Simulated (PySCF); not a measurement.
# Steps of a relaxation of [Ra(SH)3]−

[Ra(SH)3]− (singlet). PySCF 2.14.0, RKS PBE0, Ra CRENBL with ECP78, S def2-SVP, H def2-SVP; non-relativistic Hamiltonian with scalar-relativistic core potentials where named; density fitting; no spin-orbit coupling. Origin of the start: displaced along the imaginary mode. Columns: position (Å) and force (eV/Å). Energies are counted from the last step; some of the 28 steps are shown. Forces carry noise of the integration grid, about 0.01 to 0.03 eV/Å.

Run from Python with OMP_NUM_THREADS=2. Where DIIS fails, smearing, a level shift and second-order steps follow.
It took 2.2 min on 2 threads of AMD EPYC 7R43 64-Core Processor (Zen 3) (shared host), from the converged density of the start.

```xyz
7
step 0  E = 0.249 eV
Ra    0.0000    0.0000   -0.1639     0.01    0.00    0.01
S     3.0378    0.0078    0.3330    -0.01   -0.08    0.59
H     3.0012   -0.2500    1.6856     0.01    0.08   -0.59
S    -1.5256    2.6269    0.3330     0.07    0.03    0.59
H    -1.2841    2.7242    1.6856    -0.07   -0.03   -0.59
S    -1.5122   -2.6347    0.3330    -0.07    0.05    0.59
H    -1.7171   -2.4741    1.6856     0.06   -0.05   -0.59
```

```xyz
7
step 9  E = 0.090 eV
Ra    0.0000    0.0000    0.0280     0.00    0.00    0.02
S     2.9965    0.3822    0.5265     0.04   -0.19    0.23
H     3.0753   -0.6405    1.4282    -0.01    0.19   -0.24
S    -1.8292    2.4040    0.5265     0.15    0.14    0.23
H    -0.9829    2.9835    1.4282    -0.16   -0.11   -0.24
S    -1.1673   -2.7862    0.5265    -0.19    0.06    0.23
H    -2.0924   -2.3430    1.4282     0.17   -0.09   -0.24
```

```xyz
7
step 18  E = 0.008 eV
Ra    0.0000    0.0000    0.6573     0.01    0.01   -0.01
S     3.0278    0.4862    0.7116     0.02   -0.06    0.04
H     3.3375   -0.7947    1.0332    -0.02    0.06   -0.03
S    -1.9350    2.3791    0.7116     0.04    0.04    0.03
H    -0.9805    3.2877    1.0332    -0.04   -0.04   -0.03
S    -1.0928   -2.8653    0.7116    -0.06    0.02    0.03
H    -2.3570   -2.4930    1.0332     0.06   -0.02   -0.03
```

Task: Where does the relaxation end?

Result: It converges at step 27 in C3h:
```xyz
7
step 27  E = 0
Ra    0.0000    0.0000    0.8429
S     3.0246    0.5047    0.8317
H     3.3394   -0.8123    0.8513
S    -1.9494    2.3670    0.8317
H    -0.9663    3.2981    0.8513
S    -1.0752   -2.8717    0.8317
H    -2.3731   -2.4859    0.8513
```

Task: How did the contacts change?

Result: 
```csv
contact,start (Å),end (Å)
Ra1–S2 (SH),3.078,3.066
Ra1–S4 (SH),3.078,3.066
Ra1–S6 (SH),3.078,3.066
```
